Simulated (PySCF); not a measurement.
How methods differ on the ionisation energy of Cm(58+)

Cm(58+) [Kr] 4d2 (3F) → Cm(59+) [Kr] 4d1 (2D), as a difference of total energies. All numbers are calculated (PySCF 2.14, the spin-free X2C one-electron Hamiltonian (Gaussian nucleus), in an uncontracted even-tempered set (18 s from 8.9 bohr⁻², ratio 2.5; 14 p from 12 bohr⁻², ratio 2.5; 8 d from 12 bohr⁻², ratio 2.5; 4 f from 47 bohr⁻², ratio 2.7; 3 g from 70 bohr⁻², ratio 2.7)). Correlated levels: outer shells: [Ar] 3d10 frozen; virtual orbitals above 40 to 60 times the deepest correlated orbital energy dropped. The calculations carry no spin-orbit coupling.

| method | ionisation energy (eV) |
| --- | --- |
| UHF | 3639.1 |
| LDA | 3640.5 |
| PBE | 3640.9 |
| PBE0 | 3640.9 |
| r2SCAN | 3640.8 |
| MP2 (outer shells) | 3638.8 |
| SCS-MP2 (outer shells) | 3638.8 |

Spin-orbit coupling is strong in these open shells (close to jj coupling). The scalar numbers leave it out and a first-order estimate fails, so it can dominate the gap to the real levels.

Breit and QED terms and the two-electron picture change are absent.

For comparison: 3679 ± 6 eV (theoretical estimate listed by NIST; NIST Atomic Spectra Database, ionization energies).
